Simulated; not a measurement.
Reactions of C$_{4}$H$_{6}$O$_{4}$, SMILES `COC(=O)C(=O)OC`.

Computed with an electronic-structure code on PBE0-D4/def2-TZVP structures; ΔE is electronic, products minus reactants. CCSD(T)/CBS is the MP2 limit (def2-TZVPP, def2-QZVPP) plus CCSD(T) − MP2 in def2-TZVPP, frozen cores. This one scheme is used for every species, atoms too. DFT in def2-TZVPP. B3LYP here is the variant with VWN-RPA as its local correlation; programs differ in this. No spin–orbit coupling; open shells (•) take unrestricted orbitals. Spin–orbit coupling would lower the free atoms: a little for C, O. Each species was taken in one conformer, which may not be the lowest.

| reaction | r2SCAN-D4 (kJ/mol) | HF/CBS(def2) (kJ/mol) | B3LYP-D4 (kJ/mol) | CCSD(T)/CBS(def2) (kJ/mol) |
| --- | --- | --- | --- | --- |
| `COC(=O)C(=O)OC` + `C#CCO` → `C#CCOC(=O)OC` + `COC=O` | -40 | -56 | -41 | -38 |
| `COC(=O)C(=O)OC` + `C#CO` → `C#COC(=O)OC` + `COC=O` | -8 | -25 | -10 | -8 |
| `COC(=O)C(=O)OC` → 4 C• + 6 H• + 4 O• | 6112 | 4155 | 6059 | 6055 |
| `COC(=O)C(=O)OC` → 2 `CO[C]=O`• | 352 | 273 | 352 | 377 |
| `COC(=O)C(=O)OC` + `FC(F)F` → `COC(=O)C(F)(F)F` + `COC=O` | 11 | 9 | 12 | 11 |

Largest T1 diagnostic: 0.020, for `CO[C]=O`•.

Wall-clock times of runs on species here: PBE0-D4/def2-TZVP vibrational analysis (8 runs), 10 s to 2.5 min each. They ran on 2 to 4 threads of various AMD EPYC, Arm Neoverse and Intel Xeon processors (where recorded), plus one NVIDIA H100 GPU for 2 of the runs. Some shared hosts and GPUs; development build.
